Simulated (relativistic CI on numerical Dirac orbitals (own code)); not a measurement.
What each ingredient does to the levels of Fr17+

Base calculation: Dirac-Coulomb-Breit CI, orbitals from a KLI potential per configuration, model QED (radiative potential, 1s self-energy scaled to tabulated hydrogen-like ionisation energies), unscaled Slater integrals.

CI space (outside the closed core [Kr] 4d10 4f14): 5s²5p⁶5d², 5s²5p⁶5d5f, 5s²5p⁵5d³, 5s²5p⁶5d6s, 5s²5p⁶5f², 5s²5p⁶5d5g, 5s5p⁶5d³, 5s²5p⁶5d6p, 5s²5p⁶6s², 5s²5p⁵5d²5f, 5s²5p⁶5f6s, 5s²5p⁶6s6p, 5s²5p⁶5d6d, 5s²5p⁶5f6p, 5s²5p⁶5g², 5s²5p⁵5d²5g, 5s²5p⁶6p², 5s5p⁶5d²5f, 5s²5p⁵5d²6s, 5s²5p⁶5d7s, 5s²5p⁶5g6s, 5s²5p⁶5d6f, 5s²5p⁶5d7p, 5s²5p⁶5f5g, 5s²5p⁵5d²6p, 5s5p⁶5d²5g, 5s²5p⁶5g6p, 5p⁶5d⁴, 5p⁵5d⁵. Double excitations out of closed p, d and f shells are left out; levels of such configurations are missing from the list, as are those of other unlisted configurations, and high levels can miss mixing partners. These lack a partner that the ground configuration has and come out too high: 5s²5p⁵5d²5f, 5s²5p⁵5d²5g, 5s5p⁶5d²5f, 5s²5p⁵5d²6s, 5s²5p⁵5d²6p.

Variants: (1) configuration mixing switched off; (2) Breit term removed. Shifts of the energy above 5s²5p⁶5d² ³F2, in cm⁻¹, for the lowest level and the first level of each name with at least 55 % of one term (blank where a level changes its place among those of its configuration and J or its character, or is not in the variant):

```csv
Level,Base,Δ(1),Δ(2)
5s²5p⁶5d² ³F2,0,0,0
5s²5p⁶5d² ³P0,32969,+858,+52
5s²5p⁶5d² ³F3,49253,-128,+980
5s²5p⁶5d² ³P1,70504,+1104,+939
5s²5p⁶5d² ¹S0,166937,-1651,+1835
5s²5p⁵5d³ ⁵D°0,675990,-14889,+1429
5s²5p⁶5d6s ³D1,714749,-7318,+60
5s²5p⁶5d6s ³D2,718400,-6976,+90
5s²5p⁶5d6s ³D3,770092,-7425,+1131
5s²5p⁶5d6s ¹D2,777243,-6649,+1136
5s²5p⁵5d³ ³P°1,782451,-12728,+3218
5s²5p⁵5d³ ³I°7,786326,-10967,+3572
```

At this charge energies of transitions that change n are usually good to better than 1 %, and those within a shell (Δn = 0) to a few per cent. Terms inside the open d or f shell come out 10 to 20 % too wide with unscaled integrals.

Ionisation energy from the two ground configurations alone: base 375.243 eV; Breit term removed 375.46 eV. The NIST ASD value (theoretical) is 375 eV.

LS names give the leading component of a level, which can be under half, so a name can repeat, a term be missing and a line seem to break the LS rules.

Timing: 3 timed runs behind this took 4.5 to 6.8 s of wall time each, on one thread of Arm Neoverse N1. The hosts were shared with other jobs, which can slow a run.
